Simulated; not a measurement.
`C[SiH2]C1=C(F)C1`. Charge 0, multiplicity 1. Geometry: relaxed with PBE0-D4/def2-TZVP. It is one conformer, not always the lowest.

```xyz
13

C     0.035   -1.587    1.589
Si   -0.484    0.124    1.055
C     0.069    0.467   -0.661
C     0.632    0.236   -1.795
F     1.300   -0.616   -2.530
C     0.062    1.563   -1.800
H    -0.400   -2.345    0.934
H     1.121   -1.689    1.555
H    -0.296   -1.788    2.610
H     0.102    1.163    1.944
H    -1.964    0.272    1.100
H    -0.875    1.760   -2.322
H     0.699    2.439   -1.679
```

Question: What is the dipole moment at PBE/def2-TZVPP? (An estimate is asked.)

Answer: Computed: 0.67 D, with components (-0.15, -0.24, 0.61) D in this frame, pointing from negative to positive charge.

Question: And with r2SCAN, B3LYP, ωB97M-V? (Best estimate.)

Answer: the program gave: r2SCAN 0.66 D, B3LYP 0.75 D, ωB97M-V 0.73 D.

Question: Give the Mulliken charges with PBE, r2SCAN, B3LYP in def2-TZVPP. (Estimate.)

Answer: Computed: 
```tsv
atom	PBE	r2SCAN	B3LYP
C1	-0.37	-0.30	-0.38
Si2	0.29	0.41	0.38
C3	-0.12	-0.17	-0.15
C4	0.18	0.19	0.22
F5	-0.12	-0.17	-0.17
C6	-0.22	-0.15	-0.24
H7	0.11	0.08	0.11
H8	0.11	0.08	0.11
H9	0.11	0.08	0.10
H10	-0.07	-0.08	-0.08
H11	-0.07	-0.08	-0.08
H12	0.08	0.06	0.09
H13	0.08	0.06	0.09
```

B3LYP here is the variant with VWN-RPA as its local correlation; programs differ in this.

Wall times of runs on this molecule (13 atoms): PBE0-D4/def2-TZVPP single point, 4 s; B97M-V/def2-TZVPP single point, 12 s; wB97M-V/def2-TZVPP single point, 15 s; PBE0-D4/def2-TZVP relaxation, 48 s; PBE0-D4/def2-TZVP vibrational analysis, 4 min. They ran on 4 threads of Arm Neoverse V2. The hosts were shared, and the program was a development build.
